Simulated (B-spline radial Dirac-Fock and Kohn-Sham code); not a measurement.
# Subshell photoionisation cross sections of Fr⁵⁺ against photon energy

System: Fr⁵⁺ in the configuration [Xe] 4f14 5d10 6s2 6p2.

These are calculated numbers from a B-spline atomic structure program; the model is Dirac-Hartree-Slater photoionisation with all multipoles and Dirac-Fock thresholds. Values are in kb; a dash marks an energy below the computed threshold.

```csv
hν (eV),2p3/2,4p3/2,4d5/2,4f7/2,6p3/2
85.6,–,–,–,–,100
92.6,–,–,–,–,84.9
114,–,–,–,–,58.1
130,–,–,–,–,46.5
492,–,–,–,2470,7.75
625,–,–,–,1920,5.61
651,–,–,370,1800,5.31
1400,–,108,230,308,1.72
1560,–,93.7,196,226,1.44
1670,–,85.3,175,185,1.29
2330,–,51.8,95.2,66.0,0.737
2570,–,44.1,77.7,47.9,0.621
2890,–,36.2,60.3,32.3,0.505
3350,–,28.0,43.1,19.5,0.386
5430,–,11.2,12.8,3.34,0.151
5890,–,9.46,10.2,2.44,0.128
14900,–,1.17,0.613,0.0547,0.0157
20000,12.6,0.559,0.227,0.0151,0.00752
40100,1.62,0.0847,0.0187,0.000639,0.00114
48200,0.923,0.0499,0.00941,0.000272,0.000675
78400,0.201,0.0118,0.00147,2.84e-05,0.000160
91200,0.124,0.00744,0.000825,1.41e-05,0.000101
```

At 91200 eV the multipoles beyond E1 give 31.4 % of 2p3/2, 29.9 % of 4p3/2, 51.5 % of 4d5/2, 67.6 % of 4f7/2, 29.8 % of 6p3/2.

Run: 11 s of CPU time on 1 thread of Neoverse-N1 (shared host), peak memory 0.43 GiB.
